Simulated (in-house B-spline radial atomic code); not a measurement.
Orbital energies and mean radii along the 5-electron series, configuration 1s2 2s2 2p1/2(1). The effective charge is n√(-2ε), a non-relativistic measure. Computed with a B-spline radial code for spherical atoms: Dirac-Hartree-Fock, jj configuration that fills j = l - 1/2 first, finite nuclei.

```
  ion   Z  energy of 2s1/2 (Eh)  mean radius of 2s1/2 (bohr)  energy of 2p1/2 (Eh)  mean radius of 2p1/2 (bohr)  effective charge of 2s1/2
Tl76+  81               -864.79                      0.06567                -856.4                     0.053518                     83.176
Pb77+  82               -890.27                     0.064579               -881.68                     0.052572                     84.393
Bi78+  83               -916.28                     0.063509                -907.5                     0.051645                     85.617
Po79+  84               -942.83                     0.062462               -933.85                     0.050736                     86.848
At80+  85               -969.94                     0.061434               -960.75                     0.049845                     88.088
Rn81+  86                -997.6                     0.060428               -988.22                     0.048969                     89.335
Fr82+  87              -1025.85                     0.059439              -1016.27                      0.04811                     90.592
Ra83+  88               -1054.7                     0.058469              -1044.91                     0.047266                     91.856
Ac84+  89              -1084.17                     0.057516              -1074.16                     0.046436                     93.131
Th85+  90              -1114.24                     0.056581              -1104.04                      0.04562                     94.413
Pa86+  91              -1144.99                      0.05566              -1134.56                     0.044817                     95.708
```

How does the screening of 2s1/2 change?

Z less the effective charge goes from -2.18 at Z = 81 to -4.71 at Z = 91; as the effective charge is taken from the energy by the non-relativistic formula, relativistic binding enters this too.

Cost: 11 timed runs behind this took 0.09 to 0.14 s of wall time each (median 0.13 s), on one thread (processor not recorded).
